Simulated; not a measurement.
Input and output for Ho(fmdH)3 (C₃H₉HoN₆).

```yaml
crystal:
  periodic: [false, false, false]
  atoms:
    - {symbol: Ho, position_ang: [-0.035481, -0.032737, 0.039354]}
    - {symbol: N, position_ang: [0.696202, -0.294674, 2.257508]}
    - {symbol: C, position_ang: [1.943562, -0.003052, 1.936190]}
    - {symbol: N, position_ang: [2.213746, 0.248032, 0.670128]}
    - {symbol: H, position_ang: [0.538540, -0.477816, 3.239908]}
    - {symbol: H, position_ang: [2.739024, 0.030635, 2.709056]}
    - {symbol: H, position_ang: [3.179842, 0.474705, 0.473167]}
    - {symbol: N, position_ang: [-2.256159, 0.695317, 0.291206]}
    - {symbol: C, position_ang: [-1.936787, 1.941543, -0.007194]}
    - {symbol: N, position_ang: [-0.668946, 2.215082, -0.245515]}
    - {symbol: H, position_ang: [-3.240292, 0.534398, 0.461885]}
    - {symbol: H, position_ang: [-2.712689, 2.733153, -0.057837]}
    - {symbol: H, position_ang: [-0.473666, 3.179656, -0.479916]}
    - {symbol: N, position_ang: [-0.291537, -2.251337, -0.693373]}
    - {symbol: C, position_ang: [0.003010, -1.929295, -1.939822]}
    - {symbol: N, position_ang: [0.247956, -0.661991, -2.209832]}
    - {symbol: H, position_ang: [-0.468770, -3.234759, -0.535351]}
    - {symbol: H, position_ang: [0.044560, -2.702524, -2.734565]}
    - {symbol: H, position_ang: [0.477893, -0.464326, -3.174988]}
basis:
  gaussian: {orbitals: def2-mTZVP}
magnetization: {spin_polarized: true, initial_magnetization: 4}
hamiltonian: {xc: {name: PBE0-DH}, pseudopotentials: {relativity: none}}
```

```sh
$ dft run in.yaml --threads 4 --pin off --events-out ev --progress --plain --max-ram 6963MiB
```

Shortened log:

```
Functional definition: PBE0-DH
basis functions trapped inside cores are left out: 1
2238 factors; integrals over basis functions are off by at most 1.1e-3 eV
mean field evaluation 1: about -37945.0667 eV, gradient 1.1e2 eV
mean field evaluation 2: about -37945.2508 eV, gradient 1.1e2 eV
mean field evaluation 4: about -37963.5858 eV, gradient 6.7e1 eV
mean field evaluation 8: about -37974.8765 eV, gradient 2.2e0 eV
mean field evaluation 16: about -37975.9908 eV, gradient 5.7e0 eV
mean field evaluation 32: about -37976.3856 eV, gradient 3.8e-3 eV
mean field evaluation 64: about -37976.3574 eV, gradient 1.2e0 eV
mean field evaluation 96: about -37976.3812 eV, gradient 2.6e-1 eV
mean field evaluation 128: about -37934.4142 eV, gradient 9.3e1 eV
mean field -37976.38563408 eV, -1395.6064307336 hartree, gradient 1.6e-8 eV, S^2 6.004143; 6 other end points of the search recorded, 0 dependent functions left out
13 core orbitals not correlated: weight in the atoms' cores, before any rotation towards them, 1.000 or more for the frozen orbitals, at most 0.000 for the correlated occupied ones
reference -37976.38566732 eV, -1395.6064319553 hartree; 43, 39 occupied and 210, 214 virtual orbitals, 2238 factors
second order -79.98233037 eV of doubles, -0.00000000 eV of singles
Total energy: -37986.38345862 eV, -1395.9738440087 hartree
```

Run time 5.4 min (4 threads of Arm Neoverse V2 on a shared host), peak host memory 2.1 GiB.

In the def2 sets Ho takes a core potential; there is no spin–orbit coupling. Correlated methods freeze 13 core orbitals; core or outer-core shells of Ho are correlated, in sets that lack core-valence functions. With an open 4f shell the SCF may have ended on a state above the lowest.
